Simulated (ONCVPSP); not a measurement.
Te: ONCV pseudisation with PBEsol, scalar-relativistic reference atom.

tellurium, optimised norm-conserving Vanderbilt (ONCV), made with ONCVPSP 4.0.1 (PBEsol, scalar-relativistic). Core [Kr], reference 4d10 5s2 5p4. Waves: 5s: rc 1.50 bohr, ncon 5, nbas 10, qcut 5 1/bohr, 2 projectors, debl 1.4 Ha; 5p: rc 1.90 bohr, ncon 3, nbas 8, qcut 4.5 1/bohr, 3 projectors, debl 1.6 Ha; 4d: rc 1.30 bohr, ncon 4, nbas 9, qcut 13.9 1/bohr, 1 projector. Local part: polynomial inside 1.15 bohr (lpopt 5, dvloc0 4 Ha). Core correction: Teter function, fcfact 6, rcfact 1.7.

All-electron outer shells of the reference configuration (PBEsol, scalar-relativistic, ld1.x):

```csv
shell,level (eV),outermost node (bohr),outermost maximum (bohr)
4s,-164.15,0.38,0.70
4p,-114.23,0.38,0.74
4d,-41.59,0.36,0.81
5s,-15.15,0.91,1.80
5p,-5.97,1.00,2.17
```

Task: Is a potential produced?

Result: No. ONCVPSP 4.0.1 stopped with "optimize: ERROR ps0norm > uunorm, code will stop": the continuity conditions at rc already need more norm inside rc than the all-electron wave has, so norm conservation cannot be met. It happened in the s channel.

The ONCVPSP run behind this lasted 0.46 s of wall time on one thread (processor not recorded).
